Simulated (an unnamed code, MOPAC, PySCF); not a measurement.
Lewis adduct: BFH2 (SMILES BF) (first 4 atoms) with H2O (SMILES O); geometry from B3LYP-D3(BJ)/def2-TZVP, rigid monomers moved along the line of their centres of mass till B1···O5 is 2.03 Å.
(charge 0, multiplicity 1):
```xyz
7

B     -0.321     0.543     1.322
F     -0.586    -0.692     0.776
H      0.714     1.048     0.981
H     -1.281     1.233     1.531
O      0.173     0.137     3.252
H      0.918    -0.481     3.226
H     -0.575    -0.341     3.638
```

Counterpoise-corrected where a basis set is named; no monomer relaxation.

The state that AM1 reach isn't checked.

Codes used: unnamed code; MOPAC for AM1 (differences of heats of formation); PySCF for the dispersion terms. Each number belongs to the level named beside it.

Question: Estimate the interaction energy that AM1 returns for this input.

Answer: -691 meV

Question: Give the interaction energy at the level PBE-D4/def2-TZVPPD.

Answer: -674 meV

Question: What is the computed interaction energy (wB97M-V/def2-TZVPPD)?

Answer: -663 meV
